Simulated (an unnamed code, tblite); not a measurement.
Removing and adding an electron: B(TeMe2)H3 (C2H9BTe). Charge 0, multiplicity 1. Geometry: B3LYP-D4/def2-SVP. The unnamed code, gas phase; energy differences of separate SCF runs; the oxidised species was run as a doublet alone; the reduced species was run as a doublet alone.

```csv
atom,x (Å),y (Å),z (Å)
B1,0.0898,-1.9970,-0.1637
Te2,0.7252,-0.0260,0.8869
C3,-1.2479,0.8343,1.1024
C4,1.2044,1.1120,-0.8896
H5,-1.8052,0.6200,0.1818
H6,-1.1676,1.9136,1.2845
H7,-1.7285,0.3374,1.9556
H8,0.4447,0.8800,-1.6466
H9,1.2255,2.1835,-0.6528
H10,2.1916,0.7773,-1.2345
H11,-0.4391,-2.6082,0.7472
H12,1.1599,-2.4442,-0.5349
H13,-0.6529,-1.5829,-1.0363
```

In the def2 sets Te takes a core potential; there is no spin–orbit coupling. The xTB rows come from tblite.

```
               level  −HOMO (eV)  vertical IE (eV)  −LUMO (eV)  vertical EA (eV)  HOMO–LUMO gap (eV)  IE − EA (eV)                       remarks
            GFN1-xTB       11.23             14.31        7.11              4.05                4.11         10.25                             –
            GFN2-xTB       10.22             13.14        5.73              2.84                4.49         10.30                             –
    PBE-D4/def2-TZVP        6.13              8.98        1.76                 –                4.37             –                             –
   PBE-D4/def2-TZVPD        6.14                 –        1.81             -0.10                4.32             –  HOMO above zero (-1 doublet)
 r2SCAN-D4/def2-TZVP        6.34              8.99        1.55                 –                4.79             –                             –
r2SCAN-D4/def2-TZVPD        6.34                 –        1.57             -0.24                4.77             –  HOMO above zero (-1 doublet)
   PBE0-D4/def2-TZVP        7.15              9.08        0.93                 –                6.22             –                             –
  PBE0-D4/def2-TZVPD        7.15                 –        1.02             -0.23                6.14             –  HOMO above zero (-1 doublet)
```

   A HOMO above zero means that the electron is unbound at that level or that self-interaction error raises the level; the energy of removing that electron tells which. Raw xTB energy differences between charge states are shifted by several eV; the methods need an empirical correction for them. A negative affinity means that the extra electron isn't bound; its size then hangs on the basis.

Wall-clock times with 13 atoms in the input: PBE-D4/def2-TZVP single point in the unnamed code (2 runs), 1.6 to 3 s each on 4 threads; PBE0-D4/def2-TZVP single point in the unnamed code (2 runs), 2.2 to 4.8 s each on 4 threads; r2SCAN-D4/def2-TZVP single point in the unnamed code (2 runs), 3.3 to 6.5 s each on 4 threads; PBE-D4/def2-TZVPD single point in the unnamed code (2 runs), 2.5 to 12 s each on 4 threads; PBE0-D4/def2-TZVPD single point in the unnamed code (2 runs), 3.4 to 18 s each on 4 threads; r2SCAN-D4/def2-TZVPD single point in the unnamed code (2 runs), 5 to 24 s each on 4 threads. They ran on Arm Neoverse V2. The times give a sense of scale, and aren't a controlled comparison. The hosts were shared with other jobs. The unnamed code was a development build.
